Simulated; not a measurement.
Values are calculated unless marked as measured or tabulated.
All-electron atom: Os12+ in [Kr] 4d10 4f14 5s2 5p2.

Level of theory: scalar-relativistic Kohn-Sham, PBEsol, spin-unpolarised, spherical densities, finite nucleus; Fermi nuclear charge, rms radius 5.4126 fm (a radial shooting solver on a logarithmic mesh with Libxc functionals).

Energy parts (eV):
| part | energy |
|---|---|
| total | -468061.49 |
| kinetic | 518645.45 |
| electron-nucleus | -1145930.89 |
| Hartree | 168083.84 |
| exchange-correlation | -8859.89 |

Orbitals (lengths in bohr, moments of r in powers of bohr; <r^-3> diverges for s and p1/2):
orbital,occ.,eigenvalue (eV),<r^-3>,<r^2>
1s,2,-74043.58,-,0.0004338
2s,2,-13079.06,-,0.006645
2p,6,-11422.36,21890,0.005532
3s,2,-3209.385,-,0.04300
3p,6,-2722.628,4935,0.04387
3d,10,-2177.986,626.6,0.03634
4s,2,-846.3365,-,0.2102
4p,6,-686.4078,1166,0.2391
4d,10,-487.4721,128.3,0.2736
5s,2,-292.3553,-,0.9803
4f,14,-265.1365,23.98,0.3438
5p,2,-245.1778,245.7,1.192

The highest occupied level is 5p at -245.18 eV. The electron density at the nucleus is 1.787e+06 e/bohr^3 (large components only).

Run time: the calculation behind this took 0.13 s on one thread (processor not recorded).
